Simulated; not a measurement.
# A barrier at the coupled-cluster level

Start structure (CH₆AlNO, closed shell), relaxed at PBE0-D4/def2-TZVP:

```xyz
10
angstrom
Al -0.4815 -0.0316 1.4218
N 0.4361 -0.6865 0.0598
C 0.5793 -0.1861 -1.2891
O -1.3860 1.3968 1.2891
H -1.4672 1.9360 0.5059
H -0.4697 -0.7828 2.8040
H 0.9559 -1.5404 0.2012
H 1.6197 0.0527 -1.5408
H 0.2095 -0.8935 -2.0413
H 0.0041 0.7354 -1.4107
```

The step: CH₆AlNO ([CH3][NH][AlH][OH]) → CH₅N ([CH3][NH2]) + AlHO ([O][AlH]) (still joined by a long Al–N bond); bonds formed: N2–H5; bonds broken: O4–H5; bonds weakened to dative contacts: Al1–N2. Basis: def2-TZVPP and def2-QZVPP; cores frozen in the correlated methods. Extrapolation: Hartree–Fock as exp(−7.88 √X), correlation as X^−2.97. Energies below are by CCSD(T) at an estimated basis limit (MP2 extrapolated from triple and quadruple zeta, plus CCSD(T) − MP2 in triple zeta).

Task: What are the electronic barrier and the energy of the step, from the start structure to the end structure? (Judge from chemistry; the value comes from the calculation.)

Result: By the calculation: Barrier 2.227 eV; step energy 1.888 eV (uphill); reverse barrier, their difference, 0.339 eV. Barrier and step energy count from the start structure, the reverse barrier from the end structure.

The saddle point: One imaginary mode of 1139i cm⁻¹.
```json
{"pair": "N2–H5", "start (Å)": "3.27", "saddle (Å)": "1.21", "end (Å)": "1.02"}
{"pair": "Al1–N2", "start (Å)": "1.77", "saddle (Å)": "1.94", "end (Å)": "2.03"}
{"pair": "O4–H5", "start (Å)": "0.95", "saddle (Å)": "1.43", "end (Å)": "2.52"}
```

Zero-point energy (harmonic, PBE0-D4): ZPE is 2.035 eV at the start and 1.974 eV at the saddle, so the barrier goes from 2.227 to 2.166 eV.

First-order rate constant out of the start structure at 898 K by transition-state theory, with harmonic vibrational free energies alone and no tunnelling: ΔA‡ = 2.336 eV, so k = (kB T/h) exp(−ΔA‡/kB T) ≈ 10^0 s⁻¹ (an order of magnitude at best: rotation, the number of equivalent paths and anharmonicity are left out).

No T1 diagnostic of these runs exceeds 0.022.

Labels in which every atom is bracketed show which atoms are joined, not bond orders.

For scale, one of the runs: CCSD(T)/def2-TZVPP, 219 basis functions, launched by `dft run in.yaml --threads 4 --pin off --events-out ev --progress --plain --max-ram 9574MiB`. Hardware: 4 CPU threads of an Arm Neoverse V1, shared host. Wall time 60 s; peak host memory 3.4 GiB.
